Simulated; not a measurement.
Values are calculated unless marked as measured or tabulated.
Exchange energies: the exact (Fock) value of the Kohn-Sham orbitals and density-functional approximations, in hartree. Species: Fr4+ [Hg] 6p3; H 1s1; Sn4+ [Kr] 4d10; Zn+ [Ar] 3d10 4s1; Br2+ [Ar] 3d10 4s2 4p3. Level of theory: non-relativistic Kohn-Sham, PBE, spin-polarised, spherical densities, point nucleus (a radial shooting solver on a logarithmic mesh with Libxc functionals). Every spin shell is full or empty, so the densities are truly spherical. Functionals are evaluated on that one density, not self-consistently.

functional,Fr4+,H,Sn4+,Zn+,Br2+
exact,-393.276,-0.306825,-157.791,-69.3147,-88.9945
LDA,-378.69,-0.26378,-150.02,-65.378,-84.038
RPBE,-392.23,-0.30702,-157.35,-69.458,-88.905
PW86,-391.48,-0.30725,-157.39,-69.649,-89.082
WC,-390.76,-0.29557,-156.34,-68.800,-88.157
G96,-394.97,-0.30654,-158.27,-69.744,-89.326
EV93,-391.05,-0.32003,-157.29,-69.676,-89.070
APBE,-394.02,-0.30657,-158.19,-69.873,-89.422
TPSS,-391.38,-0.30755,-157.28,-69.519,-88.951
revTPSS,-389.61,-0.30743,-156.29,-69.006,-88.321
r2SCAN,-392.39,-0.30751,-157.60,-69.464,-89.004
Tao-Mo,-389.86,-0.30777,-156.45,-69.115,-88.446
MVS,-393.43,-0.30759,-157.89,-69.465,-89.055

Time and hardware: 5 timed runs behind this took 0.07 to 0.34 s of wall time each (median 0.2 s), on one thread (processor not recorded).
